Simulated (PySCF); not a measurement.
The vertical singlet excitations below were computed for one of the candidates. Method used: PySCF 2.14.0, density-fitted response routines, TDDFT CAM-B3LYP/def2-SVPD, vertical, gas phase, core orbitals frozen in the response. Geometries: GFN2-xTB, one conformer each.

| state | ν̃ (cm⁻¹) | f | main configurations (H = HOMO, L = LUMO) |
| --- | --- | --- | --- |
| S1 | 28400 | 0.0003 | H→L (72%), H→L+1 (23%) |
| S2 | 30760 | 0.0004 | H→L+1 (68%), H→L (22%) |
| S3 | 45110 | 0.010 | H-2→L+2 (25%), H-2→L (23%), H-2→L+1 (18%) |
| S4 | 46530 | 0.0016 | H-3→L+1 (44%), H-3→L (18%), H-2→L (15%) |
| S5 | 48080 | 0.244 | H-1→L (82%) |
| S6 | 49620 | 0.045 | H-3→L (41%), H-1→L+1 (27%), H-3→L+1 (9%) |
| S7 | 51090 | 0.227 | H-1→L+1 (63%), H-3→L (12%), H-3→L+1 (11%) |
| S8 | 53990 | 0.0085 | H→L+2 (67%), H-2→L (15%) |

**Question.** Which structure fits?
A. `c1c(ccoc1C(=O)O)=O`
B. `CC(=O)Oc1cc(=O)c1=O`
C. `C#C[C@@H]1C=C[C@@H]1NC=O`

**Answer.** B. Its S1, at 3.52 eV, is the lowest among the candidates; the nearest of the others has S1 at 3.93 eV. S1 is HOMO→LUMO (72%), HOMO→LUMO+1 (23%). Löwdin shares by element: HOMO oxygen 58% or more, carbon 22% or more (atoms not listed hold the other 19%); LUMO carbon 61% or more, oxygen 12% or more (atoms not listed hold the other 28%). At the same level the other candidates give, for their lowest levels:
- `O=C(O)c1cc(=O)cco1`: 3.93 eV (f 0.000); 4.99 eV (f 0.097); 5.06 eV (f 0.000); 5.22 eV (f 0.000); 5.76 eV (f 0.056); T1 3.31 eV; HOMO -9.04, LUMO -1.39 eV
- `C#C[C@@H]1C=C[C@@H]1NC=O`: 5.77 eV (f 0.003); 6.43 eV (f 0.034); 6.54 eV (f 0.024); 6.67 eV (f 0.009); 6.83 eV (f 0.007); T1 4.39 eV; HOMO -8.80, LUMO 0.78 eV

Shape of the structure used: `[CH3:1][C:2](=[O:3])[O:4][c:5]1[cH:6][c:7](=[O:8])[c:9]1=[O:10]`: C1–C2–O4–C5 166°, C2–O4–C5–C6 156°.
Triplets come from the Tamm–Dancoff approximation.

Time and hardware: 3 timed runs behind this (TDDFT CAM-B3LYP/def2-SVPD; inputs of 14 to 16 atoms) took 73 s to 4.6 min of wall time each, on one thread of Arm Neoverse V1 or Intel Xeon at 2.5 GHz. The hosts were shared, so the times are rough.
